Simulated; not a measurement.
Values are calculated unless marked as measured or tabulated.
Pa2+, configuration [Rn] 5f2 7p1 (not the ground configuration). Code: a radial shooting solver on a logarithmic mesh with Libxc functionals. Model: scalar-relativistic Kohn-Sham, r2SCAN, spin-unpolarised, spherical densities, finite nucleus; meta-GGA in the generalised Kohn-Sham scheme; Fermi nuclear charge, rms radius 5.6995 fm.

Unscreened Slater integrals over Kohn-Sham orbitals (hartree).

\begin{tabular}{lr}
integral & value \\ \hline
F0(7p,7p) & 0.19786 \\
F2(7p,7p) & 0.11222 \\
F0(7p,5f) & 0.24833 \\
F2(7p,5f) & 0.052377 \\
G2(7p,5f) & 0.014182 \\
G4(7p,5f) & 0.012787 \\
F0(7p,6p) & 0.24401 \\
F2(7p,6p) & 0.063570 \\
G0(7p,6p) & 0.010725 \\
G2(7p,6p) & 0.015099 \\
F0(7p,6s) & 0.24834 \\
G1(7p,6s) & 0.019230 \\
F0(5f,5f) & 0.60737 \\
F2(5f,5f) & 0.29680 \\
F4(5f,5f) & 0.19126 \\
F6(5f,5f) & 0.13941 \\
F0(5f,6p) & 0.53127 \\
F2(5f,6p) & 0.25035 \\
G2(5f,6p) & 0.18603 \\
G4(5f,6p) & 0.13431 \\
F0(5f,6s) & 0.59625 \\
G3(5f,6s) & 0.20283 \\
F0(6p,6p) & 0.49220 \\
F2(6p,6p) & 0.27039 \\
F0(6p,6s) & 0.53381 \\
G1(6p,6s) & 0.33728 \\
F0(6s,6s) & 0.59411 \\
\end{tabular}

Derived for the open shells (J is the average intra-shell exchange parameter used in DFT+U). 5f: F4/F2 = 0.644, F6/F2 = 0.470, J = (286 F2 + 195 F4 + 250 F6)/6435 = 0.02440 hartree. 7p: J = F2/5 = 0.02244 hartree.

Run time: the run behind this took 0.12 s of wall time on one thread (processor not recorded).
